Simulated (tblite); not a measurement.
Distances in Å between the heavy atoms of a computed structure (GFN2-xTB; lower triangle, same order across):
```
C1    0.00
O2    1.41  0.00
C3    2.35  1.41  0.00
C4    3.10  2.45  1.50  0.00
C5    3.35  2.87  2.51  1.33  0.00
C6    4.70  4.36  3.90  2.48  1.50  0.00
O7    5.48  5.14  4.36  2.86  2.42  1.31  0.00
```

Hydrogens: 3 on C1, 2 on C3, 1 on C4, 1 on C5, 2 on C6.

Doublet state.

(1) Which heavy atoms are bonded, and with what formal order?

(2) Write the SMILES.

(3) Classify the heavy atoms.

Results:

(1) C1–O2 (single); O2–C3 (single); C3–C4 (single); C4–C5 (double); C5–C6 (single); C6–O7 (single).

(2) `COC/C=C/C[O]`, C5H9O2.

(3) C1: carbon bonded to O and 3 H; O2: oxygen bonded to 2 C; C3: carbon bonded to C, O and 2 H; C4: carbon bonded to 2 C and H; C5: carbon bonded to 2 C and H; C6: carbon bonded to C, O and 2 H; O7: oxygen bonded to C.

Conformer computed: `[CH3:1][O:2][CH2:3]/[CH:4]=[CH:5]/[CH2:6][O:7]`: C1–O2–C3–C4 -79°, O2–C3–C4–C5 -14°, C4–C5–C6–O7 -4°.

The GFN2-xTB geometry optimisation behind this (16 atoms in its input) needed 0.47 s of wall time on one thread of Arm Neoverse V1, with a peak memory of 0.18 GiB. The host was shared, so the time is rough.
